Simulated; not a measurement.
Start from `N=C([SiH3])[SiH2]N` and change one atom or group to get `N=C(F)[SiH3]`.

PBE0-D4/def2-TZVP geometries, multiplicity 1. Each molecule was computed in one conformer, which needn't be the lowest.

```csv
property,`N=C([SiH3])[SiH2]N`
size of the dipole moment (ωB97M-V/def2-TZVPP) / D,0.89
LUMO energy (B3LYP/def2-TZVPP) / eV,-1.42
size of the dipole moment (PBE/def2-TZVPP) / D,0.75
LUMO energy (PBE0/def2-TZVPP) / eV,-1.21
HOMO–LUMO gap (PBE0/def2-TZVPP) / eV,5.50
HOMO–LUMO gap (PBE/def2-TZVPP) / eV,3.13
```

(1) What does the change do to each property? (An estimate is asked.)

## Answers

(1) Computed: 
| property | `N=C(F)[SiH3]` | shift |
| --- | --- | --- |
| size of the dipole moment (ωB97M-V/def2-TZVPP) / D | 2.99 | 2.10 |
| LUMO energy (B3LYP/def2-TZVPP) / eV | -1.10 | 0.32 |
| size of the dipole moment (PBE/def2-TZVPP) / D | 2.69 | 1.94 |
| LUMO energy (PBE0/def2-TZVPP) / eV | -0.87 | 0.34 |
| HOMO–LUMO gap (PBE0/def2-TZVPP) / eV | 7.45 | 1.95 |
| HOMO–LUMO gap (PBE/def2-TZVPP) / eV | 4.92 | 1.79 |

With PBE0 the HOMO falls by 1.61 eV and the LUMO rises by 0.34 eV, so the gap widens by about 1.95 eV. PBE moves the HOMO by -1.43 eV and ωB97M-V by -1.71 eV. Dipoles are sizes alone; their direction can turn.

B3LYP here is the variant with VWN-RPA as its local correlation; programs differ in this.

Positive LUMOs are unbound, so they and the gaps depend on the basis.

Wall times of runs on species here (8 to 13 atoms): PBE0-D4/def2-TZVPP single point (2 runs), 2.2 to 4.1 s each on 2 to 4 threads; B97M-V/def2-TZVPP single point, 6.5 s on 2 threads; PBE0-D4/def2-TZVP relaxation (2 runs), 19 to 51 s each on 2 to 4 threads; PBE0-D4/def2-TZVP vibrational analysis, 77 s on 2 threads. They ran on Arm Neoverse V1 or Arm Neoverse V2. The hosts were shared, and the program was a development build.
